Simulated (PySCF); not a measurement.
These compounds are isomers of formula C8H12Cl2.

A. `C(/CCC=C)=C(\C)C(Cl)Cl`
B. SMILES C=C(C)C/C=C(\C)C(Cl)Cl
C. `C[C@@H]1CCCC(=C(Cl)Cl)C1`

Spectrum 1. ¹H NMR (300 MHz, computed): δ 3.04 (m, 1H), 2.96 (m, 1H), 1.83 (m, 1H), 1.77 (m, 1H), 1.75 (m, 1H), 1.45 (m, 1H), 1.31 (m, 1H), 1.26 (m, 1H), 1.03 (d, 3H), 0.92 (m, 1H). ¹³C{¹H} NMR (computed): δ 145.8 (C), 129.7 (C), 43.9 (CH2), 38.8 (CH2), 38.4 (CH), 36.1 (CH2), 31.2 (CH2), 24.8 (CH3).

Spectrum 2. ¹H NMR (300 MHz, computed): δ 6.23 (s, 1H), 5.63 (t, 1H), 5.13 (m, 1H), 5.13 (m, 1H), 2.87 (d, 2H), 2.16 (s, 3H), 1.78 (s, 3H). ¹³C{¹H} NMR (computed): δ 152.1 (C), 144.6 (C), 136.1 (CH), 118.7 (CH2), 92.6 (CH), 42.0 (CH2), 24.0 (CH3), 12.6 (CH3).

Spectrum 3. ¹H NMR (300 MHz, computed): δ 6.83 (s, 1H), 6.02 (m, 1H), 5.85 (t, 1H), 5.52 (m, 1H), 5.32 (m, 1H), 2.17 (s, 3H), 2.12 (m, 2H), 2.11 (m, 2H). ¹³C{¹H} NMR (computed): δ 146.9 (CH), 144.0 (C), 136.5 (CH), 122.2 (CH2), 83.5 (CH), 41.1 (CH2), 33.1 (CH2), 20.0 (CH3).

- geometry from GFN2-xTB
- PBE0/pcSseg-1 with gauge-including orbitals
- program: PySCF 2.14.0 with density-fitted response routines
- no solvent model, one computed conformer, non-relativistic, one averaged value for each set of equivalent atoms

δ = σ(ref) − σ, references computed at the same level: ¹H, ¹³C against TMS. Where no couplings were computed, multiplicities follow the n + 1 count of equivalent neighbours, and m marks all less simple cases (inequivalent or close neighbours, rings, F or P nearby). Shifts are as computed. Against solution values, carbons near 30 ppm lie about +3 ppm off and those near 130 ppm about +5 ppm; carbons on Cl a further +6 ppm. Of 1211 compounds with measured shifts, 218 miss one by over three times the rms of a fit or turn the order of signals round; such compounds aren't used in these exercises. Carbons bonded to Cl come out too deshielded.

**Question.** Which spectrum belongs to which compound?

**Answer.** 1–C, 2–B, 3–A.

- Spectrum 1 (C): 8 ¹³C signals; δC 145.8 is a fully substituted alkene carbon; δC 129.7 is a fully substituted alkene carbon.
- Spectrum 2 (B): 8 ¹³C signals; δC 152.1 is a fully substituted alkene carbon; δC 144.6 is a fully substituted alkene carbon.
- Spectrum 3 (A): 8 ¹³C signals; δC 146.9 is an alkene CH; δC 144.0 is a fully substituted alkene carbon.

Timing: 3 timed runs behind this (PBE0/pcSseg-1 NMR shielding; inputs of 22 atoms) took 60 to 89 s of wall time each, on one thread of Intel Xeon or Intel Xeon Platinum 8581C. The hosts were shared with other jobs, which can slow a run.
